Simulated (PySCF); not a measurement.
From one molecule to another.

First species: C4H7N3OS.
SMILES: `CC[S@@](=O)C1=NC=NN1`

Second species: C3H16Si4.
InChI=1S/C3H16Si4/c1-3(2)7(4,5)6/h3H,1-2,4-6H3

Levels: PBE0/pcSseg-1 for dipole moment, HOMO energy, LUMO energy and HOMO–LUMO gap; GFN2-xTB for rotational constant A and rotational constant C. Geometries: GFN2-xTB. Each species is one conformer at its optimised geometry, gas phase, non-relativistic unless stated. Electronic properties by PySCF.

Dipoles, sizes and rotational constants follow the conformer. The torsions of the flexible species, by atom-mapped SMILES:
- `[CH3:1][CH2:2][S@@:3](=[O:4])[c:5]1[n:6][cH:7][n:8][nH:9]1`: C1–C2–S3–O4 73°, C2–S3–C5–N6 64°
- `[CH3:1][CH:2]([CH3:3])[Si:4]([SiH3:5])([SiH3:6])[SiH3:7]`: C1–C2–Si4–Si5 57°

(1) Which has the higher HOMO energy?

(2) Which has the higher rotational constant C?

(3) Which of the two has the higher rotational constant A, and by how much?

(4) Which has the higher HOMO–LUMO gap?

(5) Which of the two has the higher LUMO energy, and by how much?

(6) Which has the higher dipole moment?

Results:

(1) The first: -7.28 eV against -7.98 eV, a difference of 0.70 eV.

(2) The second: 0.807 GHz against 0.795 GHz, a difference of 0.012 GHz.

(3) The first: 3.283 GHz against 0.937 GHz, a difference of 2.346 GHz.

(4) The second: 7.26 eV against 6.68 eV, a difference of 0.58 eV.

(5) The first: -0.60 eV against -0.72 eV, a difference of 0.12 eV.

(6) The first: 2.04 D against 1.17 D, a difference of 0.87 D.

On the first: In atomic units the dipole is 0.80 e·bohr (1 au = 2.5417 D).

On the second: In atomic units the dipole is 0.46 e·bohr (1 au = 2.5417 D).

Time and hardware: of two timed runs behind this (PBE0/pcSseg-1 NMR shielding; inputs of 16 to 23 atoms), the shorter took 32 s of wall time and the longer 46 s, on one thread of Arm Neoverse V2 (where recorded). Some hosts were shared, so the times are rough.
